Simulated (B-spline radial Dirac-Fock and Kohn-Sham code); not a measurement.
# Form factor and incoherent scattering function of Lr

System: atomic lawrencium, [Rn] 5f13 6d1 7s2 7p1 (an excited configuration).

Input of the calculation (task.json; shells as n, l, electrons):

```json
{"items": [{
  "Z": 103,
  "q": 0,
  "cfg": [[1, 0, 2], [2, 0, 2], [2, 1, 6], [3, 0, 2], [3, 1, 6], [3, 2, 10], [4, 0, 2], [4, 1, 6], [4, 2, 10], [4, 3, 14], [5, 0, 2], [5, 1, 6], [5, 2, 10], [5, 3, 13], [6, 0, 2], [6, 1, 6], [6, 2, 1], [7, 0, 2], [7, 1, 1]],
  "A": 266,
  "rrms": 5.9465,
  "do": ["scatter"],
  "s": [0.0, 0.05, 0.1, 0.15, 0.2, 0.25, 0.3, 0.35, 0.4, 0.45, 0.5, 0.6, 0.7, 0.8, 0.9, 1.0, 1.1, 1.2, 1.4, 1.6, 1.8, 2.0, 2.5, 3.0, 3.5, 4.0, 5.0, 6.0],
  "pz": [0, 0.1, 0.2, 0.3, 0.4, 0.5, 0.6, 0.8, 1.0, 1.2, 1.4, 1.6, 1.8, 2.0, 2.5, 3.0, 4.0, 5.0, 7.0, 10.0, 15.0, 20.0, 30.0, 40.0, 60.0, 100.0],
  "hv_scatter": [2000, 8047.8, 17479.3, 30000, 50000, 100000, 500000, 1000000]
}]}
```

Launch: `python xray_run.py task.json out`

Calculated with a radial atomic solver, using configuration-average Dirac-Fock orbitals. f₀ is the Fourier transform of the spherical electron density, S the Waller-Hartree incoherent function, and s = sin θ/λ.

```csv
s (Å⁻¹),f₀,S
0,103.000,0.000
0.05,101.233,2.184
0.1,97.332,5.898
0.15,92.837,9.413
0.2,88.171,12.685
0.25,83.443,15.704
0.3,78.767,18.473
0.35,74.267,21.082
0.4,70.044,23.590
0.45,66.153,25.996
0.5,62.609,28.286
0.6,56.490,32.534
0.7,51.451,36.450
0.8,47.241,40.088
0.9,43.664,43.450
1,40.575,46.563
1.1,37.862,49.469
1.2,35.438,52.186
1.4,31.198,57.001
1.6,27.520,60.933
1.8,24.293,64.136
2,21.518,66.868
2.5,16.600,72.672
3,13.900,77.604
3.5,12.190,81.666
4,10.720,84.838
5,8.059,89.243
6,6.227,92.229
```

f₀ starts at the number of electrons, 103, and has fallen to half at s ≈ 0.70 Å⁻¹. The sum of ⟨r²⟩ over the electrons is 106.2 bohr². It fixes the forward electron scattering factor, f_e(0) = (a₀/3)Σ⟨r²⟩ = 18.729 Å.
